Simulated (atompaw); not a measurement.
**promethium (Pm): PAW (atompaw) pseudisation with PBE, scalar-relativistic reference atom.**

atompaw 4.2.0.5 input, output lines left out:

```
Pm 61
GGA-PBE scalarrelativistic loggrid 2001 logderivrange -4 5 226
6 6 5 4 0 0
6 0 1
6 1 0
5 2 0
4 3 5
0 0 0
c
c
c
c
c
v
c
c
c
v
v
c
c
v
v
3
3.00 2.20 2.00 2.30
y
0.2
n
n
y
0.05
n
y
-0.25
n
custom rrkj gramschmidtortho besselshape
4 1 ultrasoft
3.00
1.90
2.80
3.00
3.00
3.00
1.10
1.10
```

All-electron outer shells of the reference configuration (PBE, scalar-relativistic, ld1.x):

| shell | level (eV) | outermost node (bohr) | outermost maximum (bohr) |
| --- | --- | --- | --- |
| 4d | -128.75 | 0.29 | 0.60 |
| 5s | -47.94 | 0.70 | 1.29 |
| 5p | -28.72 | 0.75 | 1.46 |
| 6s | -8.31 | 1.73 | 3.50 |
| 4f | -8.15 | – | 0.64 |
| 5d | -7.27 | 0.86 | 2.12 |
| 6p | -5.27 | 2.06 | 4.43 |

Problem. Is a potential produced?

Solution. No. atompaw 4.2.0.5 stopped with "atompaw: The overlap operator has at least one negative eigenvalue!": the overlap operator built from these waves and projectors is not positive definite.

The atompaw run behind this lasted 11 s of wall time on one thread (processor not recorded).
